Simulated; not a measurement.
Kinetic energies: the exact non-interacting value of the Kohn-Sham orbitals and orbital-free approximations, in hartree. Species: Rf3+ [Rn] 5f14 7s1; P [Ne] 3s2 3p3; Bi [Hg] 6p3; Cm89+ [He] 2s2 2p3. All-electron calculation, non-relativistic Kohn-Sham, exchange-only B88, spin-polarised, spherical densities, point nucleus. Program: a radial shooting solver on a logarithmic mesh with Libxc functionals. Every spin shell is full or empty, so the densities are truly spherical. Functionals are evaluated on that one density, not self-consistently.

functional         Rf3+        P       Bi    Cm89+
exact           34335.4  340.711  20095.7  14562.7
Thomas-Fermi      32883   315.57    19181    13416
von Weizsacker    11124   210.90   7025.5   9709.7
TF + vW           44007   526.47    26206    23125
TF + vW/9         34119   339.00    19961    14494
TF + vW/5         35108   357.75    20586    15358
LC94              34350   341.33    20102    14554
Thakkar           34047   340.68    19939    14527
LKT               39289   447.56    23250    19752
PG1               38188   427.40    22554    18905
DePristo-Kress    34269   340.93    20057    14494

Run times: 4 timed runs behind this took 0.12 to 0.51 s of wall time each, on one thread (processor not recorded).
